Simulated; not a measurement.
CH₃BFN (`C=NBF`). The species carries charge 0 and has multiplicity 1.

```xyz
7

C     0.615   -1.157    0.024
N     0.044   -0.060   -0.008
B    -0.621    1.137    0.000
F    -0.414    2.031   -0.974
H     0.189   -2.045   -0.458
H     1.576   -1.293    0.534
H    -1.390    1.385    0.881
```

Task: List the harmonic frequencies (cm⁻¹, unscaled) at PBE0-D4/def2-TZVP. (An estimate is asked.)

Result: The calculation gave: 62, 199, 532, 556, 875, 991, 1085, 1106, 1196, 1340, 1545, 1981, 2635, 3019, 3088.

Task: Is this a minimum?

Result: Yes, all 15 modes are real.

Task: Give the ideal-gas thermochemistry at 298.15 K and 1 bar (rigid rotor, harmonic oscillator; point group Cs, symmetry number 1).

Result: Zero-point energy 120.9 kJ/mol; H(298) − E = 135.9 kJ/mol; entropy 292.0 J/(mol·K), of which translation 159.7, rotation 98.4, vibration 33.9; G(298) − E = 48.8 kJ/mol. Modes under 100 cm⁻¹ are hindered rotations or soft bends, so the harmonic entropy is rough.

Task: And at 400, 500, 600, 800 and 1000 K?

Result: 
```tsv
T (K)	H − E (kJ/mol)	S (J/mol/K)	G − E (kJ/mol)
400	143.3	313.4	18.0
500	151.8	332.2	-14.3
600	161.2	349.4	-48.4
800	182.5	379.9	-121.4
1000	206.2	406.2	-200.1
```

Task: Rotational constants (cm⁻¹)?

Result: 1.504, 0.144, 0.1351.

Wall-clock times of runs on this molecule (7 atoms): PBE0-D4/def2-TZVP relaxation, 33 s; PBE0-D4/def2-TZVP vibrational analysis, 64 s. They ran on 2 threads of Arm Neoverse V1. The hosts were shared, and the program was a development build.
